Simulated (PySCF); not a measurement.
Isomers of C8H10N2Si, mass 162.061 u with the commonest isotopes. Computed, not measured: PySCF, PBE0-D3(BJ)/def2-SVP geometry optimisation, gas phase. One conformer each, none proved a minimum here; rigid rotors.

**Question.** Order these by rotational constant B, largest first.
A. `[N:1]#[C:2][C:3]1([SiH2:4][n:5]2[cH:6][cH:7][cH:8][cH:9]2)[CH2:10][CH2:11]1` with C2–C3–Si4–N5 70°, C3–Si4–N5–C6 97°
B. `[CH:1]#[C:2][CH2:3][C:4](=[CH2:5])[c:6]1[cH:7][n:8][cH:9][n:10]1[SiH3:11]` with C2–C3–C4–C5 -117°, C3–C4–C6–C7 28°
C. `[CH:1]#[C:2][c:3]1[cH:4][n:5]([SiH2:6][CH:7]2[CH2:8][CH2:9]2)[cH:10][n:11]1` with C4–N5–Si6–C7 -159°, N5–Si6–C7–C8 -151°
D. `C=C(C)C#Cc1nccn1[SiH3]`

**Answer.** B (759.0 MHz), A (650.1 MHz), D (524.9 MHz), C (420.3 MHz).

**Question.** Order these by dipole moment, smallest first.
A. `C=C(C)C#Cc1nccn1[SiH3]`
B. `[N:1]#[C:2][C:3]1([SiH2:4][n:5]2[cH:6][cH:7][cH:8][cH:9]2)[CH2:10][CH2:11]1` with C2–C3–Si4–N5 70°, C3–Si4–N5–C6 97°
C. `[CH:1]#[C:2][c:3]1[cH:4][n:5]([SiH2:6][CH:7]2[CH2:8][CH2:9]2)[cH:10][n:11]1` with C4–N5–Si6–C7 -159°, N5–Si6–C7–C8 -151°
D. `[CH:1]#[C:2][CH2:3][C:4](=[CH2:5])[c:6]1[cH:7][n:8][cH:9][n:10]1[SiH3:11]` with C2–C3–C4–C5 -117°, C3–C4–C6–C7 28°

**Answer.** D (3.04 D), A (3.16 D), B (4.29 D), C (4.90 D).

**Question.** Order these by out-of-plane moment Σ m c² = (Ia + Ib − Ic)/2, largest first.
A. `C=C(C)C#Cc1nccn1[SiH3]`
B. `[CH:1]#[C:2][CH2:3][C:4](=[CH2:5])[c:6]1[cH:7][n:8][cH:9][n:10]1[SiH3:11]` with C2–C3–C4–C5 -117°, C3–C4–C6–C7 28°
C. `[CH:1]#[C:2][c:3]1[cH:4][n:5]([SiH2:6][CH:7]2[CH2:8][CH2:9]2)[cH:10][n:11]1` with C4–N5–Si6–C7 -159°, N5–Si6–C7–C8 -151°
D. `[SiH3:1][CH2:2][c:3]1[cH:4][n:5]2[cH:6][cH:7][cH:8][cH:9][c:10]2[n:11]1` with Si1–C2–C3–C4 96°
E. `[N:1]#[C:2][C:3]1([SiH2:4][n:5]2[cH:6][cH:7][cH:8][cH:9]2)[CH2:10][CH2:11]1` with C2–C3–Si4–N5 70°, C3–Si4–N5–C6 97°

**Answer.** B (114.28 u·Å²), E (86.19 u·Å²), D (45.49 u·Å²), C (13.90 u·Å²), A (4.67 u·Å²).

| SMILES | point group | Ia (u·Å²) | Ib (u·Å²) | Ic (u·Å²) | κ | μa (D) | μb (D) | μc (D) |
| --- | --- | --- | --- | --- | --- | --- | --- | --- |
| C=C(C)C#Cc1nccn1[SiH3] | near Cs | 291.83 | 962.85 | 1245.34 | -0.82 | 0.08 | 3.16 | 0.05 |
| C#Cc1cn([SiH2]C2CC2)cn1 | C1 | 134.97 | 1202.41 | 1309.57 | -0.98 | 4.53 | 1.86 | 0.20 |
| C#CCC(=C)c1cncn1[SiH3] | C1 | 388.54 | 665.83 | 825.80 | -0.57 | 0.33 | 3.00 | 0.29 |
| N#CC1([SiH2]n2cccc2)CC1 | C1 | 291.28 | 777.34 | 896.24 | -0.85 | 1.11 | 4.14 | 0.06 |
| [SiH3]Cc1cn2ccccc2n1 | C1 | 177.56 | 981.49 | 1068.08 | -0.96 | 1.99 | 2.39 | 0.07 |

Run times: 5 timed runs behind this (PBE0-D3(BJ)/def2-SVP geometry optimisation; inputs of 21 atoms) needed 3.1 to 8 min of wall time each (median 3.8 min), on one thread of Arm Neoverse N1 or Arm Neoverse V2. The hosts were shared with other jobs.
